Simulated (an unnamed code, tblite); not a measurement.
Removing and adding an electron: In(AsMe3)Et3 (C₉H₂₄AsIn). Total charge 0; singlet. Geometry: r2SCAN-D4/def2-SVP. The unnamed code, gas phase; energy differences of separate SCF runs; the oxidised species was run as a doublet alone; the reduced species was run as a doublet alone.

```xyz
35

In    0.603   -0.589   -1.250
As   -0.545    0.532    1.132
C    -0.291   -0.444    2.806
C     0.050    2.313    1.673
C    -2.483    0.787    1.169
H    -0.788    0.070    3.642
H     0.786   -0.529    3.014
H    -0.704   -1.458    2.699
H     1.140    2.301    1.822
H    -0.182    3.030    0.872
H    -0.446    2.629    2.604
H    -2.778    1.441    0.335
H    -2.978   -0.187    1.037
H    -2.804    1.237    2.121
C     0.384   -2.689   -0.602
C    -1.065   -3.104   -0.356
H     0.994   -2.839    0.308
H     0.840   -3.333   -1.376
H    -1.165   -4.155   -0.023
H    -1.549   -2.483    0.421
H    -1.684   -2.998   -1.264
C     2.556    0.416   -1.013
C     3.289    0.033    0.272
H     2.393    1.509   -1.059
H     3.175    0.169   -1.894
H     4.261    0.549    0.387
H     2.698    0.276    1.175
H     3.495   -1.050    0.321
C    -0.898    0.282   -2.618
C    -0.930    1.809   -2.598
H    -1.889   -0.134   -2.358
H    -0.680   -0.082   -3.638
H    -1.692    2.236   -3.279
H    -1.155    2.207   -1.591
H     0.040    2.246   -2.892
```

In the def2 sets In takes a core potential; there is no spin–orbit coupling. The xTB rows come from tblite. HOMO above LUMO, or a gap near zero within one spin, warns that the state may not be the lowest or that an electron is smeared out.

| level | −HOMO (eV) | vertical IE (eV) | −LUMO (eV) | vertical EA (eV) | HOMO–LUMO gap (eV) | IE − EA (eV) | remarks |
| --- | --- | --- | --- | --- | --- | --- | --- |
| GFN1-xTB | 10.03 | 12.21 | 5.53 | 3.52 | 4.51 | 8.69 | – |
| GFN2-xTB | 9.18 | 11.42 | 4.75 | 2.29 | 4.43 | 9.13 | – |
| PBE-D4/def2-SVP | 4.75 | – | 0.12 | -1.57 | 4.63 | – | HOMO above zero (-1 doublet), gap within one spin near zero (-1 doublet) |
| PBE0-D4/def2-SVP | 5.90 | 7.50 | -0.69 | -1.86 | 6.59 | 9.36 | HOMO above zero (-1 doublet) |

Run but left out: PBE-D4/def2-SVP (charge +1 doublet: an occupied level 0.24 eV above an empty one).   A HOMO above zero means that the electron is unbound at that level or that self-interaction error raises the level; the energy of removing that electron tells which. Raw xTB energy differences between charge states are shifted by several eV; the methods need an empirical correction for them. Sets without diffuse functions give affinities that are too small. A negative affinity means that the extra electron isn't bound; its size then hangs on the basis.

Wall time of the runs with 35 atoms in the input: PBE-D4/def2-SVP single point in the unnamed code (2 runs), 9.5 to 32 s each on 4 threads; PBE0-D4/def2-SVP single point in the unnamed code (3 runs), 19 s to 3.2 min each on 4 threads. They ran on AMD EPYC 7R43. Each time covers all that its run computed. The hosts were shared with other jobs. The unnamed code was a development build.
